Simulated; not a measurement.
The numbers below are computed, except where a source is named.
Ce IV, configuration [Xe] 6p1 (not the ground configuration). Code: a radial shooting solver on a logarithmic mesh with Libxc functionals. Model: Dirac Kohn-Sham, LDA (Slater exchange, VWN5 correlation), spin-unpolarised, spherical densities, point nucleus; open shells fill j = l - 1/2 first.

X-ray form factor f0, the Fourier transform of the density (f0(0) = 55):

| sin(theta)/lambda (1/angstrom) | f0 (electrons) |
|---|---|
| 0.05 | 54.121 |
| 0.1 | 51.875 |
| 0.15 | 48.981 |
| 0.2 | 45.910 |
| 0.25 | 42.870 |
| 0.3 | 39.986 |
| 0.4 | 34.999 |
| 0.5 | 31.033 |
| 0.6 | 27.751 |
| 0.8 | 22.539 |
| 1 | 18.930 |
| 1.25 | 15.994 |
| 1.5 | 13.763 |
| 2 | 9.879 |

Timing: the run behind this took 0.17 s on one thread (processor not recorded).
